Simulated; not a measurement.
The numbers below are computed, except where a source is named.
The tungsten ion W4+, configuration [Kr] 4d10 4f14 5s2 5p5.75 5d2 5f0.25 (fractional occupations, a model configuration). Code: a radial shooting solver on a logarithmic mesh with Libxc functionals. Model: Dirac Kohn-Sham, Wu-Cohen GGA, spin-unpolarised, spherical densities, point nucleus; open shells are shared between the two j in proportion to 2j + 1.

Spin-orbit splittings of the eigenvalues, e(l+1/2) - e(l-1/2), with zeta = 2 splitting/(2l+1) and mean radii in bohr:

shell  occ.  splitting (eV)  zeta (eV)  <r> j=l-1/2  <r> j=l+1/2
2p        6            1353      902.0      0.06365      0.07161
3p        6           292.6      195.0       0.1906       0.2053
3d       10           63.62      25.45       0.1797       0.1842
4p        6           67.84      45.23       0.4546       0.4879
4d       10           12.50      4.999       0.5048       0.5162
4f       14           2.249     0.6427       0.5991       0.6082
5p     5.75           10.35      6.898        1.154        1.245
5d        2           1.129     0.4514        1.618        1.655
5f     0.25         0.04945    0.01413        3.380        3.396
6p        0           1.906      1.270        2.764        2.934
6d        0          0.2424    0.09697        3.887        3.938
6f        0         0.02885   0.008242        6.246        6.266

Time and hardware: the calculation behind this needed 0.25 s of wall time on one thread of Intel Xeon Platinum 8488C. The host was shared with other jobs, which can slow a run.
